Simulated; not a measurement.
Reactions of C$_{3}$H$_{9}$BSi (`BC[SiH]1CC1`).

Computed with an electronic-structure code on PBE0-D4/def2-TZVP structures; ΔE is electronic, products minus reactants. CBS: MP2 limit from def2 TZ/QZ plus the TZ coupled-cluster correction, frozen cores. This one scheme is used for every species. DFT in def2-TZVPP. For Br outer-core shells are correlated without core-valence functions, which leaves a few kJ/mol of doubt a bond. Scalar relativity is left out up to krypton. Each species was taken in one conformer, which may not be the lowest.

```json
{"reaction": "`BC[SiH]1CC1` + H–F → `F[SiH]1CC1` + `BC`", "CCSD(T)/CBS(def2) (kJ/mol)": "-101"}
{"reaction": "`BC[SiH]1CC1` → `C=C([SiH3])BC`", "CCSD(T)/CBS(def2) (kJ/mol)": "?"}
{"reaction": "`BC[SiH]1CC1` → `C=CBC[SiH3]`", "CCSD(T)/CBS(def2) (kJ/mol)": "-54"}
{"reaction": "`BC[SiH]1CC1` → `BC(=C)C[SiH3]`", "CCSD(T)/CBS(def2) (kJ/mol)": "1"}
{"reaction": "`BC[SiH]1CC1` + H₂ → `C1C[SiH2]1` + `BC`", "CCSD(T)/CBS(def2) (kJ/mol)": "0"}
{"reaction": "`BC[SiH]1CC1` + `OC(F)F` → `BCOC(F)F` + `C1C[SiH2]1`", "CCSD(T)/CBS(def2) (kJ/mol)": "121"}
{"reaction": "`BC[SiH]1CC1` + HBr → `Br[SiH]1CC1` + `BC`", "CCSD(T)/CBS(def2) (kJ/mol)": "-74"}
{"reaction": "`BC[SiH]1CC1` + H₂S → `S[SiH]1CC1` + `BC`", "CCSD(T)/CBS(def2) (kJ/mol)": "?"}
```

(1) Fill in the missing values. (Estimate.)

Largest T1 diagnostic: 0.012, for `BC[SiH]1CC1`.

Results:

(1) Computed: `BC[SiH]1CC1` → `C=C([SiH3])BC`: -45.1 kJ/mol; `BC[SiH]1CC1` + H₂S → `S[SiH]1CC1` + `BC`: -38.8 kJ/mol.

Wall-clock times of runs on species here (2 to 14 atoms): PBE0-D4/def2-TZVPP single point (15 runs), 0.05 to 6 s each; PBE0-D4/def2-TZVP vibrational analysis (12 runs), 0.15 s to 4.2 min each. They ran on 2 to 4 threads of various AMD EPYC, Arm Neoverse and Intel Xeon processors (where recorded). Some hosts were shared, so the times are rough. The program was a development build.
